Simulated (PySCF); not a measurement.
PySCF input (M06-2X/6-31G* with LANL2DZ past Ar (5d)):

```python
from pyscf import gto, dft

mol = gto.M(
    atom='''
    Bi    0.00044982   -0.00166659    0.25383416
    F    -1.37167859   -1.02994141   -0.78467261
    F    -0.21263127    1.70933239   -0.76874137
    F     1.58016150   -0.66402128   -0.78750108
    ''',
    basis={'default': '6-31g*', 'Bi': 'lanl2dz'},
    ecp={'Bi': 'lanl2dz'},
    charge=1,
    spin=1,
    verbose=4,
)

mf = dft.UKS(mol, xc='m062x')
mf.grids.level = 4
mf.conv_tol = 1e-9
mf.max_cycle = 100
mf.max_memory = 1500
mf.kernel()
if not mf.converged:
    mf = mf.newton()
    mf.kernel(mf.make_rdm1())
mo, _, stable, _ = mf.stability(return_status=True)
if not stable:
    mf.kernel(mf.make_rdm1(mo, mf.mo_occ))
    stable = mf.stability(return_status=True)[2]
mf.dip_moment()
```

From the output:

```
  HOMO = -0.700092449983  LUMO = -0.518254126942  gap/eV = 4.94807
cycle= 4 E= -304.433870655269  delta_E= -0.0037  |g|= 0.0255  |ddm|= 0.0768
  alpha nocc = 16  HOMO = -0.703232472878527  LUMO = -0.25957041916893
  beta  nocc = 15  HOMO = -0.705369474323663  LUMO = -0.513084042106025
  HOMO = -0.703232472879  LUMO = -0.513084042106  gap/eV = 5.17420
cycle= 5 E= -304.43452346166  delta_E= -0.000653  |g|= 0.00727  |ddm|= 0.0349
  alpha nocc = 16  HOMO = -0.703500591077853  LUMO = -0.258866976152521
  beta  nocc = 15  HOMO = -0.702431596782786  LUMO = -0.51126794464471
  HOMO = -0.702431596783  LUMO = -0.511267944645  gap/eV = 5.20183
cycle= 6 E= -304.434637854334  delta_E= -0.000114  |g|= 0.00396  |ddm|= 0.0185
  alpha nocc = 16  HOMO = -0.703968448134269  LUMO = -0.258852737744551
  beta  nocc = 15  HOMO = -0.701932870603298  LUMO = -0.510909974569661
  HOMO = -0.701932870603  LUMO = -0.51090997457  gap/eV = 5.19800
cycle= 7 E= -304.434653632379  delta_E= -1.58e-05  |g|= 0.00345  |ddm|= 0.00661
  alpha nocc = 16  HOMO = -0.704430767293193  LUMO = -0.258795769840596
  beta  nocc = 15  HOMO = -0.701683091701729  LUMO = -0.51059913708258
  HOMO = -0.701683091702  LUMO = -0.510599137083  gap/eV = 5.19966
cycle= 8 E= -304.43466632531  delta_E= -1.27e-05  |g|= 0.00091  |ddm|= 0.00583
  alpha nocc = 16  HOMO = -0.704477493768515  LUMO = -0.258681158893212
  beta  nocc = 15  HOMO = -0.701383040258277  LUMO = -0.510438496579028
  HOMO = -0.701383040258  LUMO = -0.510438496579  gap/eV = 5.19587
cycle= 9 E= -304.434669993556  delta_E= -3.67e-06  |g|= 0.00031  |ddm|= 0.00431
  alpha nocc = 16  HOMO = -0.704471543813277  LUMO = -0.258681389505712
  beta  nocc = 15  HOMO = -0.701254149102513  LUMO = -0.510429913084805
  HOMO = -0.701254149103  LUMO = -0.510429913085  gap/eV = 5.19259
cycle= 10 E= -304.434670635785  delta_E= -6.42e-07  |g|= 0.000105  |ddm|= 0.00208
  alpha nocc = 16  HOMO = -0.704454653379804  LUMO = -0.258672645377649
  beta  nocc = 15  HOMO = -0.701220552395031  LUMO = -0.510420190175467
  HOMO = -0.701220552395  LUMO = -0.510420190175  gap/eV = 5.19194
cycle= 11 E= -304.434670690488  delta_E= -5.47e-08  |g|= 2.89e-05  |ddm|= 0.000658
  alpha nocc = 16  HOMO = -0.704450890625465  LUMO = -0.258670543449069
  beta  nocc = 15  HOMO = -0.701215393709689  LUMO = -0.510417881952894
  HOMO = -0.70121539371  LUMO = -0.510417881953  gap/eV = 5.19186
cycle= 12 E= -304.434670692251  delta_E= -1.76e-09  |g|= 9.47e-06  |ddm|= 0.000116
  alpha nocc = 16  HOMO = -0.704450244720297  LUMO = -0.258670158308348
  beta  nocc = 15  HOMO = -0.701216565352902  LUMO = -0.510417640163451
  HOMO = -0.701216565353  LUMO = -0.510417640163  gap/eV = 5.19190
cycle= 13 E= -304.434670692378  delta_E= -1.27e-10  |g|= 6.24e-06  |ddm|= 2.46e-05
  alpha nocc = 16  HOMO = -0.704450916162363  LUMO = -0.258670839276648
  beta  nocc = 15  HOMO = -0.701217218472663  LUMO = -0.510418205971258
  HOMO = -0.701217218473  LUMO = -0.510418205971  gap/eV = 5.19191
Extra cycle  E= -304.43467069236  delta_E= 1.86e-11  |g|= 1.07e-05  |ddm|= 1.08e-05
converged SCF energy = -304.43467069236  <S^2> = 0.77796597  2S+1 = 2.0277731
uhf_internal: lowest eigs of H = [0.08260483 0.08570681 0.08582095]
<class 'pyscf.dft.uks.UKS'> wavefunction is stable in the internal stability analysis

WARN: System has nonzero charge 1; the dipole moment is origin-dependent.
Location of origin: [0. 0. 0.]

Dipole moment(X, Y, Z, Debye):  0.00735, -0.02876,  4.38886
```

The dipole moment of an ion depends on the origin.

The geometry given is a B3LYP-D3(BJ)/def2-TZVP minimum of the species of charge 0 and multiplicity 1, not of this state.
